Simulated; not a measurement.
`CO[SiH](C#N)OC` + `[SH][GeH3]` → `CO[SiH2]OC` + `N#[C][GeH2][SH]`  (redistribution)

Isolated molecules relaxed with PBE0-D4/def2-TZVP; ΔE leaves out vibrations. CCSD(T)/CBS adds triple-zeta CCSD(T) − MP2 to the extrapolated MP2 energy (def2 sets, frozen cores). DFT in def2-TZVPP. B3LYP here is the variant with VWN-RPA as its local correlation; programs differ in this. For Ge outer-core shells are correlated without core-valence functions, which leaves a few kJ/mol of doubt a bond. Scalar relativity is left out up to krypton. One conformer a species, not always the lowest.

**Question.** Is it downhill or uphill in electronic energy at CCSD(T)/CBS, and by how much? (Estimate.)

**Answer.** Computed: Uphill: ΔE = +0.20 eV.

**Question.** What do these levels give: r2SCAN-D4, B3LYP-D4, ωB97X-V, ωB97M-V, PBE, PBE0, B3LYP, CCSD(T)/def2-TZVPP, HF/def2-QZVPP, MP2/def2-QZVPP, HF/CBS(def2), CCSD/CBS(def2)? (Estimate.)

**Answer.** The calculation gave: r2SCAN-D4 0.25, B3LYP-D4 0.22, ωB97X-V 0.20, ωB97M-V 0.22, PBE 0.19, PBE0 0.21, B3LYP 0.21, CCSD(T)/def2-TZVPP 0.17, HF/def2-QZVPP 0.25, MP2/def2-QZVPP 0.18, HF/CBS(def2) 0.25, CCSD/CBS(def2) 0.22 eV.

Largest T1 diagnostic among the species: 0.012.

In def2-TZVPP, CCSD(T) changes the Hartree–Fock value by −0.06 eV (the triples alone add −0.01 eV) and MP2 changes it by −0.07 eV.

Wall-clock times of runs on species here (6 to 14 atoms): PBE0-D4/def2-TZVPP single point (4 runs), 1.6 to 3.3 s each on 2 to 4 threads, plus one NVIDIA H100 GPU for one of the runs; PBE0-D4/def2-TZVP vibrational analysis (3 runs), 33 s to 3.4 min each on 2 to 4 threads. They ran on various AMD EPYC and Intel Xeon processors (where recorded). Some hosts and some GPUs were shared with other jobs. The program was a development build.
